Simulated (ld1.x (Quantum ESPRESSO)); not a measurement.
Building the PAW potential for U (Z = 92) (PBEsol, fully relativistic).

- Element: uranium (U)
- Generator: ld1.x (Quantum ESPRESSO) 7.5
- Type: PAW
- Functional: PBEsol
- Relativity: fully relativistic
- Frozen core: [Xe] 4f14 5d10
- Valence charge: 14
- Reference configuration: 5f3 6s2 6p6 6d1 7s2 7p0
- Partial waves: 6s (bound): rcut 2.35, rcutus 2.60 bohr; 7s (bound): rcut 2.35, rcutus 2.60 bohr; 6p (bound): rcut 2.35, rcutus 2.90 bohr; 7p (bound, empty): rcut 2.35, rcutus 2.90 bohr; 6d (bound): rcut 2.80, rcutus 3.15 bohr; 6d channel at 0.95 Ry: rcut 2.80, rcutus 3.15 bohr; 5f (bound): rcut 1.50, rcutus 1.85 bohr; 5f channel at 0.15 Ry: rcut 1.50, rcutus 1.85 bohr
- Local potential: all-electron potential smoothed inside 2.45 bohr (lloc = -2)
- Core correction: a·sin(br)/r model core, default radius (ld1.x builds one for every PAW set, though the input has nlcc=.false.)
- Augmentation charge: BESSEL, radius 1.65 bohr

Open shells are filled in proportion to 2j + 1 (rel_dist='average').

Results:

```
Configuration tests : test run stopped at test 7 of 7 (negative rho)
```

The ghost test of this file was not conclusive.

Generation and tests took about 13 s on one core of a shared server CPU.
